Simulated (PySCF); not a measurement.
PySCF job for Al(H)(OH)(OMe) (CH₅AlO₂), SMILES C[O][AlH][OH], HF/def2-TZVP. The structure is a stationary point at PBE-D3(BJ)/def2-SVP. One conformer was computed; it need not be the lowest.

```python
import numpy as np
from pyscf import gto, scf, dft, lo
from pyscf.data import radii
from pyscf.prop.polarizability import rks as pol

mol = gto.M(
    atom='''
    Al   -0.55870001    0.74142310   -0.00000000
    H    -1.98328418    1.41576367    0.00000000
    O     0.81245494    1.77299158    0.00000000
    H     1.73836329    1.48730190   -0.00000000
    O    -0.48230483   -0.96619733    0.00000000
    C     0.45199755   -2.00562569   -0.00000000
    H     0.32170376   -2.65508598    0.89585508
    H     0.32170376   -2.65508598   -0.89585507
    H     1.51142732   -1.65199387   -0.00000001
    ''',
    basis='def2-TZVP',
    charge=0,
    spin=0,
    symmetry=True,
    max_memory=1600,
    verbose=4,
)
mf = scf.RHF(mol).density_fit(auxbasis='def2-universal-jkfit')
mf.conv_tol = 1e-10
mf.max_cycle = 100
mf.kernel()
mf.analyze()

# [left out here: the lines that compute and print the populations, bond orders and multipoles]
```

Log of the run:

```
[...]
MO #67 (A' #47), energy= 1.20620462876806 occ= 0
MO #68 (A' #48), energy= 1.26153239480484 occ= 0
MO #69 (A' #49), energy= 1.292765506655 occ= 0
MO #70 (A' #50), energy= 1.32150017265194 occ= 0
MO #71 (A' #51), energy= 1.35951320797266 occ= 0
MO #72 (A' #52), energy= 1.43805249741159 occ= 0
MO #73 (A" #21), energy= 1.62728155775835 occ= 0
MO #74 (A' #53), energy= 1.72604298024052 occ= 0
MO #75 (A' #54), energy= 1.751382348927 occ= 0
MO #76 (A" #22), energy= 1.78615978998407 occ= 0
MO #77 (A" #23), energy= 1.81583676832396 occ= 0
MO #78 (A' #55), energy= 1.82828848517832 occ= 0
MO #79 (A' #56), energy= 1.91242989503473 occ= 0
MO #80 (A" #24), energy= 1.91584286430526 occ= 0
MO #81 (A' #57), energy= 1.95901298377917 occ= 0
MO #82 (A" #25), energy= 2.01391315455346 occ= 0
MO #83 (A' #58), energy= 2.04381057672732 occ= 0
MO #84 (A" #26), energy= 2.10456015425892 occ= 0
MO #85 (A' #59), energy= 2.14166074930058 occ= 0
MO #86 (A" #27), energy= 2.15541220287332 occ= 0
MO #87 (A' #60), energy= 2.21395726556098 occ= 0
MO #88 (A" #28), energy= 2.24543473023286 occ= 0
MO #89 (A' #61), energy= 2.25114140091296 occ= 0
MO #90 (A' #62), energy= 2.29753787042288 occ= 0
MO #91 (A" #29), energy= 2.31938275397314 occ= 0
MO #92 (A' #63), energy= 2.353578958254 occ= 0
MO #93 (A' #64), energy= 2.3953944261212 occ= 0
MO #94 (A' #65), energy= 2.47069715150081 occ= 0
MO #95 (A" #30), energy= 2.47404454246019 occ= 0
MO #96 (A' #66), energy= 2.52861907242563 occ= 0
MO #97 (A" #31), energy= 2.62285167319722 occ= 0
MO #98 (A' #67), energy= 2.63050788405139 occ= 0
MO #99 (A' #68), energy= 2.6538321710004 occ= 0
MO #100 (A' #69), energy= 2.66243786811064 occ= 0
MO #101 (A' #70), energy= 2.73573657082664 occ= 0
MO #102 (A" #32), energy= 2.74994095942666 occ= 0
MO #103 (A' #71), energy= 2.7768032295804 occ= 0
MO #104 (A' #72), energy= 2.82435176496197 occ= 0
MO #105 (A" #33), energy= 2.84563208281783 occ= 0
MO #106 (A' #73), energy= 2.91993157928161 occ= 0
MO #107 (A' #74), energy= 3.0679753797174 occ= 0
MO #108 (A' #75), energy= 3.10914479556378 occ= 0
MO #109 (A" #34), energy= 3.11197207209833 occ= 0
MO #110 (A' #76), energy= 3.14193314692104 occ= 0
MO #111 (A" #35), energy= 3.197818250604 occ= 0
MO #112 (A' #77), energy= 3.31331754815339 occ= 0
MO #113 (A' #78), energy= 3.37641676989768 occ= 0
MO #114 (A" #36), energy= 3.4318408910803 occ= 0
MO #115 (A' #79), energy= 3.50005763290793 occ= 0
MO #116 (A' #80), energy= 3.53431054419391 occ= 0
MO #117 (A" #37), energy= 3.59418854430837 occ= 0
MO #118 (A' #81), energy= 3.71438014546941 occ= 0
MO #119 (A" #38), energy= 3.73209263082185 occ= 0
MO #120 (A' #82), energy= 3.80664736291103 occ= 0
MO #121 (A' #83), energy= 3.86661103107402 occ= 0
MO #122 (A" #39), energy= 3.90299505163085 occ= 0
MO #123 (A' #84), energy= 3.91781427791448 occ= 0
MO #124 (A' #85), energy= 3.93810619344139 occ= 0
MO #125 (A' #86), energy= 4.19800171741624 occ= 0
MO #126 (A' #87), energy= 4.50070873111813 occ= 0
MO #127 (A" #40), energy= 4.53028474717158 occ= 0
MO #128 (A' #88), energy= 4.65300273961171 occ= 0
MO #129 (A' #89), energy= 4.88903640267745 occ= 0
MO #130 (A" #41), energy= 5.58470663941705 occ= 0
MO #131 (A' #90), energy= 5.59690256089464 occ= 0
MO #132 (A" #42), energy= 5.61539130758361 occ= 0
MO #133 (A" #43), energy= 5.62776497305079 occ= 0
MO #134 (A' #91), energy= 5.63780415053415 occ= 0
MO #135 (A' #92), energy= 5.64551865639471 occ= 0
MO #136 (A' #93), energy= 5.82132171815557 occ= 0
MO #137 (A" #44), energy= 5.82522594186458 occ= 0
MO #138 (A" #45), energy= 5.88171034970357 occ= 0
MO #139 (A' #94), energy= 5.92282926513415 occ= 0
MO #140 (A" #46), energy= 6.26320383297551 occ= 0
MO #141 (A' #95), energy= 6.31772816895971 occ= 0
MO #142 (A' #96), energy= 6.5593678483756 occ= 0
MO #143 (A' #97), energy= 6.72534743286724 occ= 0
MO #144 (A" #47), energy= 6.8884850710337 occ= 0
MO #145 (A" #48), energy= 6.97404273816536 occ= 0
MO #146 (A' #98), energy= 7.01757590802416 occ= 0
MO #147 (A" #49), energy= 7.07159346203808 occ= 0
MO #148 (A' #99), energy= 7.08002312464416 occ= 0
MO #149 (A' #100), energy= 7.25160929315327 occ= 0
MO #150 (A" #50), energy= 7.33256541062075 occ= 0
MO #151 (A' #101), energy= 7.43471694010087 occ= 0
MO #152 (A' #102), energy= 7.54830472048707 occ= 0
MO #153 (A' #103), energy= 7.67147555020495 occ= 0
MO #154 (A' #104), energy= 8.40264585467423 occ= 0
MO #155 (A" #51), energy= 9.9003633734351 occ= 0
MO #156 (A' #105), energy= 10.1411230667501 occ= 0
MO #157 (A' #106), energy= 10.4670710684784 occ= 0
MO #158 (A' #107), energy= 23.3981223510935 occ= 0
MO #159 (A' #108), energy= 45.0246140689813 occ= 0
MO #160 (A' #109), energy= 45.3818158577402 occ= 0
 ** Mulliken pop on meta-lowdin orthogonal AOs  **
 ** Mulliken pop  **
pop of  0 Al 1s           1.99998
pop of  0 Al 2s           1.99930
pop of  0 Al 3s           0.66175
pop of  0 Al 4s           0.00379
pop of  0 Al 5s           0.00010
pop of  0 Al 2px          1.99999
pop of  0 Al 2py          1.99998
pop of  0 Al 2pz          1.99998
pop of  0 Al 3px          0.52499
pop of  0 Al 3py          0.37272
pop of  0 Al 3pz          0.19296
pop of  0 Al 4px          0.00818
pop of  0 Al 4py          0.00746
pop of  0 Al 4pz          0.00108
pop of  0 Al 5px          0.00083
pop of  0 Al 5py          0.00030
pop of  0 Al 5pz          0.00022
pop of  0 Al 6px          0.00035
pop of  0 Al 6py          0.00068
pop of  0 Al 6pz          0.00000
pop of  0 Al 3dxy         0.01173
pop of  0 Al 3dyz         0.01391
pop of  0 Al 3dz^2        0.00285
pop of  0 Al 3dxz         0.00737
pop of  0 Al 3dx2-y2      0.01091
pop of  0 Al 4dxy         0.00220
pop of  0 Al 4dyz         0.00058
pop of  0 Al 4dz^2        0.00047
pop of  0 Al 4dxz         0.00003
pop of  0 Al 4dx2-y2      0.00160
pop of  0 Al 4f-3         0.00062
pop of  0 Al 4f-2         0.00041
pop of  0 Al 4f-1         0.00016
pop of  0 Al 4f+0         0.00090
pop of  0 Al 4f+1         0.00048
pop of  0 Al 4f+2         0.00065
pop of  0 Al 4f+3         0.00152
pop of  1 H 1s            1.17284
pop of  1 H 2s            0.00091
pop of  1 H 3s            0.00140
pop of  1 H 2px           0.00347
pop of  1 H 2py           0.00083
pop of  1 H 2pz           0.00006
pop of  2 O 1s            1.99999
pop of  2 O 2s            1.63465
pop of  2 O 3s            0.00214
pop of  2 O 4s            0.00095
pop of  2 O 5s            0.00008
pop of  2 O 2px           1.45464
pop of  2 O 2py           1.84200
pop of  2 O 2pz           1.87978
pop of  2 O 3px           0.00266
pop of  2 O 3py           0.00491
pop of  2 O 3pz           0.00661
pop of  2 O 4px           0.00211
pop of  2 O 4py           0.00203
pop of  2 O 4pz           0.00113
pop of  2 O 3dxy          0.00399
pop of  2 O 3dyz          0.00170
pop of  2 O 3dz^2         0.00196
pop of  2 O 3dxz          0.00005
pop of  2 O 3dx2-y2       0.00180
pop of  2 O 4dxy          0.00036
pop of  2 O 4dyz          0.00018
pop of  2 O 4dz^2         0.00019
pop of  2 O 4dxz          0.00005
pop of  2 O 4dx2-y2       0.00016
pop of  2 O 4f-3          0.00030
pop of  2 O 4f-2          0.00001
pop of  2 O 4f-1          0.00007
pop of  2 O 4f+0          0.00012
pop of  2 O 4f+1          0.00025
pop of  2 O 4f+2          0.00006
pop of  2 O 4f+3          0.00020
pop of  3 H 1s            0.63837
pop of  3 H 2s            0.00633
pop of  3 H 3s            0.00501
pop of  3 H 2px           0.00102
pop of  3 H 2py           0.00138
pop of  3 H 2pz           0.00145
pop of  4 O 1s            1.99999
pop of  4 O 2s            1.59789
pop of  4 O 3s            0.00253
pop of  4 O 4s            0.00081
pop of  4 O 5s            0.00008
pop of  4 O 2px           1.69431
pop of  4 O 2py           1.54808
pop of  4 O 2pz           1.85169
pop of  4 O 3px           0.00496
pop of  4 O 3py           0.00316
pop of  4 O 3pz           0.00734
pop of  4 O 4px           0.00140
pop of  4 O 4py           0.00304
pop of  4 O 4pz           0.00162
pop of  4 O 3dxy          0.00243
pop of  4 O 3dyz          0.00075
pop of  4 O 3dz^2         0.00129
pop of  4 O 3dxz          0.00058
pop of  4 O 3dx2-y2       0.00157
pop of  4 O 4dxy          0.00016
pop of  4 O 4dyz          0.00020
pop of  4 O 4dz^2         0.00013
pop of  4 O 4dxz          0.00006
pop of  4 O 4dx2-y2       0.00029
pop of  4 O 4f-3          0.00032
pop of  4 O 4f-2          0.00007
pop of  4 O 4f-1          0.00019
pop of  4 O 4f+0          0.00013
pop of  4 O 4f+1          0.00008
pop of  4 O 4f+2          0.00006
pop of  4 O 4f+3          0.00028
pop of  5 C 1s            1.99999
pop of  5 C 2s            0.99934
pop of  5 C 3s            0.00294
pop of  5 C 4s            0.00140
pop of  5 C 5s            0.00011
pop of  5 C 2px           0.94363
pop of  5 C 2py           0.91708
pop of  5 C 2pz           1.10640
pop of  5 C 3px           0.00516
pop of  5 C 3py           0.00341
pop of  5 C 3pz           0.00266
pop of  5 C 4px           0.00046
pop of  5 C 4py           0.00057
pop of  5 C 4pz           0.00032
pop of  5 C 3dxy          0.00332
pop of  5 C 3dyz          0.00433
pop of  5 C 3dz^2         0.00257
pop of  5 C 3dxz          0.00114
pop of  5 C 3dx2-y2       0.00386
pop of  5 C 4dxy          0.00018
pop of  5 C 4dyz          0.00014
pop of  5 C 4dz^2         0.00021
pop of  5 C 4dxz          0.00007
pop of  5 C 4dx2-y2       0.00010
pop of  5 C 4f-3          0.00048
pop of  5 C 4f-2          0.00003
pop of  5 C 4f-1          0.00130
pop of  5 C 4f+0          0.00003
pop of  5 C 4f+1          0.00013
pop of  5 C 4f+2          0.00010
pop of  5 C 4f+3          0.00046
pop of  6 H 1s            0.90503
pop of  6 H 2s            0.00489
pop of  6 H 3s            0.00189
pop of  6 H 2px           0.00015
pop of  6 H 2py           0.00056
pop of  6 H 2pz           0.00103
pop of  7 H 1s            0.90503
pop of  7 H 2s            0.00489
pop of  7 H 3s            0.00189
pop of  7 H 2px           0.00015
pop of  7 H 2py           0.00056
pop of  7 H 2pz           0.00103
pop of  8 H 1s            0.92851
pop of  8 H 2s            0.00421
pop of  8 H 3s            0.00172
pop of  8 H 2px           0.00149
pop of  8 H 2py           0.00026
pop of  8 H 2pz           0.00008
 [note: PySCF takes these on meta-Lowdin orbitals]
 ** Mulliken atomic charges  **
charge of    0Al =      1.16896
charge of    1H =     -0.17951
charge of    2O =     -0.84513
charge of    3H =      0.34644
charge of    4O =     -0.72550
charge of    5C =     -0.00190
charge of    6H =      0.08645
charge of    7H =      0.08645
charge of    8H =      0.06374
Dipole moment(X, Y, Z, Debye):  1.82361, -1.34882,  0.00000
Mulliken charges [ 0.8109 -0.1233 -0.7     0.3377 -0.5139 -0.0835  0.0991  0.0991  0.0737] spin [0. 0. 0. 0. 0. 0. 0. 0. 0.]
lowdin charges [ 0.1806 -0.1242 -0.1989  0.1844  0.0026 -0.332   0.0984  0.0984  0.0907] spin [0. 0. 0. 0. 0. 0. 0. 0. 0.]
meta_lowdin charges [ 1.169  -0.1795 -0.8451  0.3464 -0.7255 -0.0019  0.0865  0.0865  0.0637] spin [0. 0. 0. 0. 0. 0. 0. 0. 0.]
IAO charges [ 1.3084 -0.2505 -0.8937  0.362  -0.7596 -0.0792  0.1128  0.1128  0.0872] spin [0. 0. 0. 0. 0. 0. 0. 0. 0.]
bond order Al1-H2: Mayer 0.979, Wiberg (Lowdin) 0.945
bond order Al1-O3: Mayer 1.047, Wiberg (Lowdin) 1.623
bond order Al1-H4: Mayer 0.027, Wiberg (Lowdin) 0.106
bond order O3-H4: Mayer 0.873, Wiberg (Lowdin) 1.024
bond order Al1-O5: Mayer 1.068, Wiberg (Lowdin) 1.503
bond order Al1-C6: Mayer 0.035, Wiberg (Lowdin) 0.180
bond order O5-C6: Mayer 0.909, Wiberg (Lowdin) 1.553
bond order C6-H7: Mayer 0.986, Wiberg (Lowdin) 0.947
bond order C6-H8: Mayer 0.986, Wiberg (Lowdin) 0.947
bond order C6-H9: Mayer 0.985, Wiberg (Lowdin) 0.943
dipole / D [ 1.8236 -1.3488  0.    ] traceless quadrupole (Buckingham) / D A [[ 1.4765 -1.719   0.    ]
 [-1.719  -6.5212 -0.    ]
 [ 0.     -0.      5.0447]]
ESP charges [ 1.2813 -0.3259 -0.9313  0.4542 -0.6935  0.1586  0.0339  0.0339 -0.0113]
Isotropic polarizability 39.5049319691
Polarizability anisotropy 8.47150637137
 [note: both in bohr^3. PySCF forms this anisotropy from the diagonal elements only; the xy element is -2.29 in this frame, so the full anisotropy is larger]
```

The run converged.

Cost: about 8 core-seconds (a rough figure).
